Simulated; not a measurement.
Born–Oppenheimer molecular dynamics of AlF₃H₄Si (9 atoms, charge 0, multiplicity 1). It starts from a rough guess of a transition structure, not a stationary point.

These are results of UKS PBE0-D4/6-31G, not measurements.

```
ensemble                      : NVE (velocity Verlet)
time step                     : 0.5 fs
steps asked                   : 150
starting velocities drawn for : 100 K
seed                          : 460780
```

Frames 1 fs apart, positions in Å, forces in eV/Å.

Velocities at 5.0 fs (Å/ps):

```
Al 0.91 4.43 3.51
Si 0.63 -1.77 -0.60
F 1.54 -2.25 -1.93
F -2.69 -0.38 -0.67
H 37.95 54.41 1.05
F -2.16 -4.20 -0.42
H 1.84 12.56 -14.19
H -18.05 7.12 0.84
H -1.43 -14.53 -8.13
```

```xyz
9
Properties=species:S:1:pos:R:3:forces:R:3 time_fs=5.0 energy_less_start_eV=-0.286 T=415
Al -1.252 -0.212 -0.653 1.66 1.30 -0.32
Si 1.145 -0.191 0.596 0.06 -0.08 0.67
F -1.132 -1.070 -2.095 0.14 0.03 -0.40
F -2.626 -0.400 0.218 -1.53 -0.28 1.08
H -0.038 1.091 -0.117 -0.14 0.94 -0.03
F -0.888 1.835 -0.527 0.22 -1.94 -0.17
H 2.285 0.496 -0.105 -0.06 -0.02 -0.02
H 1.125 0.285 2.068 -0.08 -0.25 -0.73
H 1.457 -1.680 0.581 -0.27 0.29 -0.09
9
Properties=species:S:1:pos:R:3:forces:R:3 time_fs=6.0 energy_less_start_eV=-0.341 T=476
Al -1.251 -0.207 -0.650 1.81 1.19 -0.37
Si 1.146 -0.193 0.595 0.12 -0.11 0.53
F -1.131 -1.073 -2.097 0.11 0.16 -0.22
F -2.629 -0.401 0.217 -1.49 -0.26 1.04
H -0.001 1.149 -0.117 -0.52 0.82 -0.19
F -0.890 1.830 -0.528 0.41 -1.86 -0.10
H 2.287 0.508 -0.119 -0.17 -0.14 0.11
H 1.107 0.291 2.065 -0.01 -0.28 -0.73
H 1.454 -1.693 0.572 -0.26 0.47 -0.07
9
Properties=species:S:1:pos:R:3:forces:R:3 time_fs=7.0 energy_less_start_eV=-0.392 T=533
Al -1.250 -0.203 -0.647 1.91 1.00 -0.40
Si 1.147 -0.195 0.595 0.10 -0.14 0.30
F -1.129 -1.075 -2.099 0.07 0.28 -0.06
F -2.632 -0.401 0.217 -1.40 -0.22 0.97
H 0.031 1.216 -0.118 -0.87 0.73 -0.34
F -0.892 1.825 -0.528 0.62 -1.72 -0.03
H 2.287 0.519 -0.132 -0.26 -0.23 0.23
H 1.088 0.294 2.055 0.05 -0.27 -0.62
H 1.449 -1.701 0.563 -0.23 0.57 -0.04
9
Properties=species:S:1:pos:R:3:forces:R:3 time_fs=8.0 energy_less_start_eV=-0.448 T=594
Al -1.247 -0.197 -0.643 1.95 0.72 -0.39
Si 1.147 -0.197 0.595 0.00 -0.18 0.00
F -1.127 -1.077 -2.101 0.03 0.40 0.09
F -2.637 -0.402 0.218 -1.28 -0.17 0.86
H 0.054 1.290 -0.122 -1.16 0.66 -0.46
F -0.894 1.818 -0.529 0.83 -1.52 0.04
H 2.284 0.528 -0.143 -0.31 -0.28 0.30
H 1.070 0.295 2.040 0.10 -0.23 -0.42
H 1.442 -1.704 0.553 -0.17 0.59 -0.01
9
Properties=species:S:1:pos:R:3:forces:R:3 time_fs=9.0 energy_less_start_eV=-0.515 T=668
Al -1.244 -0.191 -0.640 1.93 0.35 -0.35
Si 1.148 -0.199 0.594 -0.16 -0.22 -0.35
F -1.126 -1.078 -2.103 -0.02 0.51 0.21
F -2.642 -0.403 0.219 -1.12 -0.12 0.73
H 0.067 1.370 -0.131 -1.37 0.61 -0.54
F -0.895 1.811 -0.529 1.00 -1.22 0.09
H 2.279 0.534 -0.151 -0.32 -0.29 0.34
H 1.053 0.293 2.021 0.14 -0.14 -0.15
H 1.433 -1.702 0.544 -0.09 0.51 0.02
9
Properties=species:S:1:pos:R:3:forces:R:3 time_fs=10.0 energy_less_start_eV=-0.594 T=756
Al -1.240 -0.185 -0.637 1.88 -0.08 -0.27
Si 1.149 -0.201 0.594 -0.38 -0.27 -0.71
F -1.124 -1.080 -2.105 -0.07 0.62 0.32
F -2.648 -0.403 0.221 -0.94 -0.05 0.57
H 0.066 1.456 -0.145 -1.40 0.53 -0.55
F -0.895 1.803 -0.530 1.03 -0.82 0.08
H 2.270 0.538 -0.156 -0.29 -0.25 0.33
H 1.038 0.290 2.000 0.16 -0.04 0.16
H 1.423 -1.694 0.534 0.01 0.36 0.06
9
Properties=species:S:1:pos:R:3:forces:R:3 time_fs=11.0 energy_less_start_eV=-0.675 T=845
Al -1.235 -0.180 -0.635 1.80 -0.54 -0.17
Si 1.149 -0.203 0.594 -0.64 -0.31 -1.03
F -1.122 -1.081 -2.107 -0.12 0.71 0.41
F -2.654 -0.404 0.222 -0.74 0.03 0.41
H 0.053 1.546 -0.164 -1.10 0.41 -0.42
F -0.895 1.795 -0.530 0.74 -0.33 -0.05
H 2.259 0.539 -0.158 -0.22 -0.19 0.29
H 1.023 0.287 1.981 0.17 0.08 0.47
H 1.413 -1.683 0.525 0.11 0.14 0.09
9
Properties=species:S:1:pos:R:3:forces:R:3 time_fs=12.0 energy_less_start_eV=-0.729 T=904
Al -1.230 -0.174 -0.632 1.70 -0.98 -0.05
Si 1.149 -0.205 0.593 -0.93 -0.31 -1.24
F -1.121 -1.082 -2.109 -0.16 0.80 0.49
F -2.661 -0.405 0.224 -0.52 0.11 0.24
H 0.029 1.641 -0.187 -0.29 0.25 -0.11
F -0.895 1.786 -0.530 -0.07 0.18 -0.37
H 2.245 0.539 -0.156 -0.11 -0.09 0.22
H 1.011 0.285 1.966 0.16 0.17 0.70
H 1.404 -1.671 0.517 0.22 -0.12 0.13
9
Properties=species:S:1:pos:R:3:forces:R:3 time_fs=13.0 energy_less_start_eV=-0.731 T=906
Al -1.224 -0.169 -0.629 1.58 -1.34 0.09
Si 1.149 -0.207 0.591 -1.22 -0.27 -1.29
F -1.119 -1.083 -2.110 -0.19 0.88 0.55
F -2.668 -0.406 0.226 -0.28 0.19 0.07
H 0.002 1.738 -0.211 0.92 0.19 0.33
F -0.895 1.778 -0.531 -1.31 0.50 -0.81
H 2.231 0.537 -0.153 0.02 0.02 0.12
H 1.000 0.284 1.958 0.16 0.21 0.80
H 1.398 -1.660 0.510 0.32 -0.38 0.15
9
Properties=species:S:1:pos:R:3:forces:R:3 time_fs=14.0 energy_less_start_eV=-0.715 T=891
Al -1.218 -0.164 -0.626 1.45 -1.59 0.22
Si 1.149 -0.210 0.589 -1.49 -0.20 -1.17
F -1.118 -1.083 -2.111 -0.22 0.94 0.61
F -2.675 -0.407 0.228 -0.04 0.26 -0.09
H -0.015 1.838 -0.232 1.65 0.29 0.57
F -0.896 1.770 -0.532 -2.10 0.55 -1.07
H 2.217 0.536 -0.149 0.17 0.13 0.02
H 0.990 0.285 1.957 0.18 0.20 0.74
H 1.394 -1.653 0.505 0.39 -0.57 0.17
9
Properties=species:S:1:pos:R:3:forces:R:3 time_fs=15.0 energy_less_start_eV=-0.736 T=913
Al -1.211 -0.160 -0.624 1.30 -1.76 0.34
Si 1.148 -0.212 0.587 -1.70 -0.16 -0.91
F -1.117 -1.082 -2.112 -0.23 0.99 0.67
F -2.682 -0.407 0.230 0.21 0.33 -0.24
H -0.018 1.939 -0.247 1.02 0.24 0.34
F -0.897 1.762 -0.534 -1.55 0.66 -0.87
H 2.204 0.536 -0.145 0.31 0.23 -0.07
H 0.983 0.288 1.963 0.20 0.13 0.55
H 1.394 -1.651 0.501 0.44 -0.66 0.19
9
Properties=species:S:1:pos:R:3:forces:R:3 time_fs=16.0 energy_less_start_eV=-0.747 T=923
Al -1.203 -0.156 -0.621 1.13 -1.88 0.44
Si 1.147 -0.215 0.585 -1.84 -0.17 -0.59
F -1.115 -1.081 -2.113 -0.23 1.03 0.72
F -2.689 -0.408 0.232 0.45 0.38 -0.38
H -0.012 2.043 -0.260 -0.46 -0.25 -0.13
F -0.899 1.754 -0.536 -0.14 1.18 -0.41
H 2.194 0.538 -0.141 0.40 0.29 -0.13
H 0.977 0.292 1.975 0.24 0.03 0.28
H 1.399 -1.655 0.499 0.45 -0.61 0.21
```

Of the whole run (75 fs, mean temperature of the second half 1139 K): The conserved energy stayed within 0.3 meV per atom of its start (net change 0.029 meV per atom), so the integration is sound. The system heated up, since it started high on the potential surface and ran downhill. A run of 0.075 ps of so small a system gives no equilibrium averages. The orbitals stay closed-shell, which can raise the energy where a bond breaks towards radicals; this wasn't checked here. Limits of this set-up: no polarisation functions.

Time of the run: 9 min on 1 thread of Intel(R) Xeon(R) Platinum 8375C CPU @ 2.90GHz (Ice Lake) (shared host), peak memory 0.21 GiB.
